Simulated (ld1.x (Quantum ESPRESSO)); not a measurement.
## americium (Am): PAW pseudisation with PBE, scalar-relativistic reference atom.

* Element: Am (Z = 95)
* Generator: ld1.x (Quantum ESPRESSO) 7.5
* Type: PAW
* Functional: PBE
* Relativity: scalar-relativistic
* Frozen core: [Rn]
* Valence charge: 9
* Reference configuration: 5f7 6d0 7s1 7p0 (charge +1)
* Partial waves: 7s (bound): rcut 2.85, rcutus 3.45 bohr; 7s channel at -0.25 Ry: rcut 2.85, rcutus 3.45 bohr; 7p (bound, empty): rcut 3.95, rcutus 4.45 bohr; 7p channel at 0.15 Ry: rcut 3.95, rcutus 4.45 bohr; 6d (bound, empty): rcut 2.15, rcutus 2.85 bohr; 6d channel at 0.1 Ry: rcut 2.15, rcutus 2.85 bohr; 5f (bound): rcut 0.45, rcutus 0.50 bohr; 5f channel at -0.25 Ry: rcut 0.45, rcutus 0.50 bohr
* Local potential: all-electron potential smoothed inside 1.60 bohr (lloc = -1)
* Core correction: Bessel-smoothed model core inside 0.50 bohr
* Augmentation charge: BESSEL, radius 0.45 bohr

All-electron outer shells of the reference configuration (PBE, scalar-relativistic, ld1.x):

| shell | level (eV) | outermost node (bohr) | outermost maximum (bohr) |
| --- | --- | --- | --- |
| 6s | -57.16 | 0.73 | 1.26 |
| 6p | -29.20 | 0.83 | 1.52 |
| 7s | -9.03 | 1.65 | 3.27 |
| 5f | -8.81 | 0.41 | 0.96 |
| 6d | -6.73 | 1.01 | 2.33 |
| 7p | -5.08 | 2.11 | 4.46 |

Is a potential produced?

No. ld1.x (Quantum ESPRESSO) 7.5 stopped with "new_paw_hamiltonian: negative rho": the spherical valence density built from the smooth waves and the augmentation charge turned negative at some radius.

Time and hardware: the calculation behind this lasted 0.26 s of wall time on one thread (processor not recorded).
